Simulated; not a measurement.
Spin states of iminoborane, started from a rough parent molecule geometry. Each multiplicity (1, 3) was relaxed separately, from its own PBE0/def2-TZVP geometry; that of the singlet:

```xyz
4

B      0.5708     0.0144     0.0179
N     -0.6608    -0.0168    -0.0207
H      1.7415     0.0442     0.0546
H     -1.6515    -0.0418    -0.0517
```

Charge 0. Energies are electronic, without zero-point terms. Runs at multiplicity 5 are not shown (unconverged, doubtful or too high), so this orders the listed states alone. The multiplicity alone is fixed; the spatial state is the one that the search reached.

Task: Which multiplicity is lowest with frozen-core CCSD(T)/def2-TZVP (unrestricted), and by how much?

Result: Singlet < triplet. The singlet lies lowest; the triplet follows 96.9 kcal/mol above it.

| state | ΔE (kcal/mol) | <S²> of the reference | point group | bonding | Hessian |
|---|---|---|---|---|---|
| singlet | 0.0 | 0.00 | C∞v | same bonds | minimum |
| triplet | 96.9 | 2.01 | Cs | same bonds | minimum |

- singlet: Bond lengths (Å): B1–N2 1.242, B1–H3 1.173, N2–H4 0.994; angles (°): N2–B1–H3 180.0, B1–N2–H4 180.0.
- triplet: Bond lengths (Å): B1–N2 1.387, B1–H3 1.214, N2–H4 1.014; angles (°): N2–B1–H3 113.6, B1–N2–H4 139.8.
